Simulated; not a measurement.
The gradient vanishes at this geometry of AsH4.

```xyz
5

As     0.0001     0.0000    -0.3422
H      0.0001     0.0000     1.1898
H      1.6343     0.0000    -0.2825
H     -0.8172     1.4151    -0.2826
H     -0.8172    -1.4151    -0.2826
```
Charge 0, spin multiplicity 2.

### Question
A frequency calculation with PBE/def2-TZVP, unrestricted follows. What does it show?

### Answer
Saddle of order 2, 657i, 657i cm⁻¹. Modes (cm⁻¹): 657i, 657i, 700, 1020, 1020, 1444 (the lowest ones). The lowest imaginary mode moves mainly H3, H4, H5. Stepping along it and relaxing lowers the energy by 0.44 eV: the bonds are kept, in a shape that is four-coordinate with largest angles of 174° and 95° (that point against this one: As–H 1.52/1.67 against 1.53/1.64 Å; sorted bond angles differing by up to 54°), and the point group is then C2v (minimum). At the final point <S²> = 0.76.
